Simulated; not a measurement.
Reaction (cleavage of the Al–Si bond): `[CH3][Al]([SiH3])[O][SiH3]` + HCl → `[CH3][Al]([Cl])[O][SiH3]` + SiH₄

Program: an electronic-structure code. Geometries: PBE0-D4/def2-TZVP. ΔE: electronic, gas phase. CCSD(T)/CBS adds triple-zeta CCSD(T) − MP2 to the extrapolated MP2 energy (def2 sets, frozen cores). This one scheme is used for every species. DFT in def2-TZVPP. B3LYP here is the variant with VWN-RPA as its local correlation; programs differ in this. HSE06 is defined as in plane-wave codes. One conformer a species, not always the lowest.

`[CH3][Al]([SiH3])[O][SiH3]`:

```xyz
14

C     0.684   -2.340    0.613
Al    0.225   -0.477    0.307
Si    0.617    1.370    1.877
O    -0.512   -0.049   -1.155
Si   -1.200    0.856   -2.314
H     0.301   -2.994   -0.174
H     0.294   -2.692    1.573
H     1.771   -2.467    0.656
H     1.303    2.514    1.210
H    -0.674    1.891    2.416
H     1.450    0.966    3.045
H    -1.339    2.272   -1.872
H    -2.552    0.327   -2.636
H    -0.367    0.825   -3.546
```

HCl:

```xyz
2

Cl   -0.182    0.280   -0.545
H     0.182   -0.280    0.545
```

`[CH3][Al]([Cl])[O][SiH3]`:

```xyz
11

C    -2.113   -0.095    1.117
Al   -0.491   -0.765    0.313
Cl   -0.102   -2.826    0.243
O     0.665    0.249   -0.357
Si    2.027    0.721   -1.114
H    -2.157    0.995    1.089
H    -2.991   -0.490    0.598
H    -2.190   -0.419    2.158
H     1.735    1.907   -1.961
H     2.559   -0.367   -1.977
H     3.060    1.089   -0.109
```

SiH₄:

Cartesian coordinates in Å:
```
Si 0.000 0.000 0.000
H -1.360 -0.349 0.482
H 0.416 1.297 0.591
H -0.013 0.112 -1.480
H 0.957 -1.059 0.408
```

Is it downhill or uphill in electronic energy at CCSD(T)/CBS, and by how much? (An estimate is asked.)

The program gave: Downhill: ΔE = -40.0 kcal/mol.

What do these levels give: PBE-D4, PBE0-D4, HSE06-D4, PBE0, B3LYP, HF/def2-TZVPP? (Estimate.)

The calculation gave: PBE-D4 -35.2, PBE0-D4 -37.0, HSE06-D4 -37.0, PBE0 -37.4, B3LYP -40.3, HF/def2-TZVPP -45.3 kcal/mol.

Largest T1 diagnostic among the species: 0.012.

From PBE to PBE0 (25 % exact exchange), in def2-TZVPP and without D4, ΔE moves by −1.8 kcal/mol. In def2-TZVPP, CCSD(T) changes the Hartree–Fock value by +5.9 kcal/mol (the triples alone add +0.6 kcal/mol) and MP2 changes it by +3.3 kcal/mol.

Wall times of runs on species here (2 to 14 atoms): PBE-D4/def2-TZVPP single point (4 runs), 0.25 to 3.8 s each on 2 to 4 threads; PBE0-D4/def2-TZVPP single point (4 runs), 0.2 to 4.7 s each on 2 to 4 threads; HSE06-D4/def2-TZVPP single point, 4.8 s on 4 threads; CCSD(T)/def2-TZVPP single point (4 runs), 0.25 s to 8.2 min each on 2 to 4 threads; PBE0-D4/def2-TZVP vibrational analysis (4 runs), 1.5 s to 3.7 min each on 2 to 4 threads; PBE0-D4/def2-TZVP relaxation (4 runs), 0.65 s to 3.7 min each on 2 to 4 threads. The processor was Intel Xeon Platinum 8259CL (where recorded). Some hosts were shared, and the program was a development build.
